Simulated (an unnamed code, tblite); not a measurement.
Cost and result up the ladder for Cu(hfac)(PH3) (C₅H₄CuF₆O₂P) (19 atoms). The state is a singlet with charge 0. Geometry: PBE-D4/def2-SVP.

Cartesian coordinates in Å:
```
Cu -1.3164 1.0386 0.5550
O 0.6460 1.2429 0.6088
C 1.4275 0.3549 0.1492
C 2.9218 0.7251 0.2856
F 3.2200 0.9942 1.5733
F 3.1906 1.8294 -0.4443
F 3.7483 -0.2593 -0.1345
C 1.0979 -0.8754 -0.4568
C -0.2294 -1.3048 -0.6661
C -0.4548 -2.6553 -1.3831
F -1.2703 -3.4424 -0.6530
F 0.6949 -3.3343 -1.5987
F -1.0411 -2.4453 -2.5824
O -1.3083 -0.7151 -0.3522
H 1.9136 -1.5252 -0.7911
P -2.9097 2.2829 1.2727
H -2.8109 3.7131 1.2328
H -3.2833 2.1781 2.6517
H -4.2362 2.1980 0.7331
```

The unnamed code on 2 threads of AMD EPYC 7R13 on a shared host and a share (18 GiB) of an NVIDIA H100 80GB HBM3; xTB runs through tblite on one thread. Times are rough, summed over both states, and most runs start from the orbitals of an earlier one. PBE0-D4/def2-TZVP serves as the yardstick here, not as an exact answer. The other state is a doublet.

The xTB rows come from tblite. Single mean-field runs in def2-TZVP are fitted with def2-universal-jkfit.

Raw xTB energies of ions are shifted by several eV.

```
                          level  functions  wall time  vertical IE (eV)  difference from PBE0-D4/def2-TZVP (eV)
                       GFN1-xTB         78          -             13.61                                    4.92
                       GFN2-xTB         74          -             13.59                                    4.90
               PBE-D4/def2-TZVP        509       18 s              8.33                                   -0.37
              BLYP-D4/def2-TZVP        509       19 s              8.27                                   -0.42
PBE0-D4/def2-TZVP (with forces)        509       35 s              8.69                                    0.00
```

Timing: PBE0-D4/def2-TZVP single point in the unnamed code (2 runs), 14 to 21 s each on one NVIDIA H100 GPU, with 2 threads. The times give a sense of scale, and aren't a controlled comparison. The machines and some GPUs were shared with other jobs. The unnamed code was a development build.
